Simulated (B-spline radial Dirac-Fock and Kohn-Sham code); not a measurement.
**3d5/2 emission of Es⁶⁺**

System: einsteinium as Es⁶⁺, [Rn] 5f7.

Method: independent-particle rates on relativistic LDA orbitals of the hole state (multipoles up to L = 3, Coulomb Auger matrix elements, transition energies from Dirac-Fock). Computed with a B-spline atomic structure program.

```csv
line,multipole,energy (eV),width (meV),share (%)
Mζ1,E1,3031.3,6.88,2.55
Mα2,E1,3807.2,11.9,4.41
Mα1,E1,3824.1,233,86.4
M5-O3,E1,4106.1,1.71,0.635
M5-P3,E1,4372.3,0.350,0.130
M5-O6,E1,4376.8,0.767,0.285
M5-O7,E1,4379.0,15.1,5.60
```

The listed lines hold 100.0 % of the radiative rate. The radiative width is 0.270 eV in the length form and 0.270 eV in the velocity form; the two differ because the transition energies are not eigenvalue differences of the potential that gave the orbitals.
